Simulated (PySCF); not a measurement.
## Electronic absorption of C3H10SSeSi

C₃H₁₀SSeSi.
Z-matrix (Å and degrees, PBE0-D3(BJ)/def2-SVP geometry), rows numbered from 1:
```
C 
Se  1  1.9386
C   2  1.9499  1   98.13
C   3  1.5187  2  116.57  1    48.53
S   4  1.8280  3  117.06  2    48.92
Si  5  2.1413  4  101.22  3    56.20
H   1  1.0990  2  111.23  3    55.57
H   1  1.0985  2  106.44  3   173.94
H   1  1.0990  2  110.56  3   -68.00
H   3  1.1021  2  104.05  1   171.23
H   3  1.1019  2  109.04  1   -75.10
H   4  1.1024  3  109.36  2   173.23
H   4  1.1004  3  110.49  2   -69.65
H   6  1.4902  5  105.34  4   168.08
H   6  1.4939  5  113.10  4   -72.16
H   6  1.4968  5  110.08  4    49.25
```

Level of theory: TDDFT CAM-B3LYP/def2-SVPD, vertical, gas phase, core orbitals frozen in the response (PySCF 2.14.0, density-fitted response routines). Relativistic effects, spin–orbit coupling among them, are left out although an element past zinc is present.

Task: What does the calculation give for the low-lying excited states?

Result: 

```csv
state,E (eV),E (hartree),f,|μ| (D),"main configurations (H = HOMO, L = LUMO)"
S1,4.67,0.1716,0.0002,0.11,"H→L (46%), H→L+1 (29%)"
S2,5.45,0.2005,0.0073,0.59,"H→L+1 (40%), H→L (22%)"
S3,5.60,0.2058,0.055,1.61,"H→L+2 (53%), H→L+4 (17%), H-1→L (8%)"
S4,5.78,0.2123,0.0046,0.46,"H→L+2 (17%), H-1→L (17%), H-1→L+1 (16%)"
S5,6.04,0.2220,0.0024,0.33,"H→L+3 (26%), H-1→L+3 (22%), H-1→L (10%)"
S6,6.32,0.2322,0.010,0.65,"H→L+3 (26%), H→L+5 (16%), H→L (13%)"
S7,6.54,0.2402,0.012,0.69,"H→L+4 (35%), H→L+3 (16%), H-1→L+1 (9%)"
S8,6.57,0.2416,0.0009,0.19,"H→L+5 (51%), H-1→L+2 (16%)"
S9,6.71,0.2465,0.0053,0.46,"H→L+9 (36%), H→L+6 (12%), H→L+1 (10%)"
S10,6.76,0.2482,0.019,0.86,"H-1→L+2 (34%), H→L+9 (13%), H-1→L+1 (10%)"
```

Triplets (Tamm–Dancoff): T1 4.24 eV, H→L (38%), H→L+1 (28%), H→L+9 (10%); T2 5.03 eV, H→L+1 (32%), H→L (16%); T3 5.26 eV, H-1→L+1 (27%), H-1→L (18%), H-1→L+5 (12%); T4 5.55 eV, H→L+2 (52%), H→L (10%).

The lowest singlet lies at 4.67 eV (265 nm, ultraviolet) and is dark (f under 0.0005); its leading configuration is HOMO→LUMO (46%). The most intense listed level is S3 at 5.60 eV (221 nm, f = 0.055), 0.93 eV above S1. Löwdin shares by element: HOMO selenium 69%, carbon 17% or more, sulfur 6%; LUMO selenium 37%, sulfur 19%, silicon 8%, carbon 6% or more (atoms not listed hold the other 30%). The listed states span 2.08 eV, and the widest gap between neighbours is 0.78 eV (S1 to S2). Orbital energies (eV): HOMO-3 -10.08, HOMO-2 -9.87, HOMO-1 -8.31, HOMO -7.35, LUMO 0.67, LUMO+1 0.96, LUMO+2 1.04. Of the 10 states listed, 4 reach f = 0.01 and 1 stays under 0.0005. The vertical ionisation energy (ΔSCF) is 8.15 eV, 1.39 eV above S10. Only the lowest 10 singlets were computed, as vertical energies without vibronic structure.

One conformer stands for the species.

The TDDFT CAM-B3LYP/def2-SVPD run behind this (16 atoms in its input) took 3.3 min on one thread (processor not recorded).
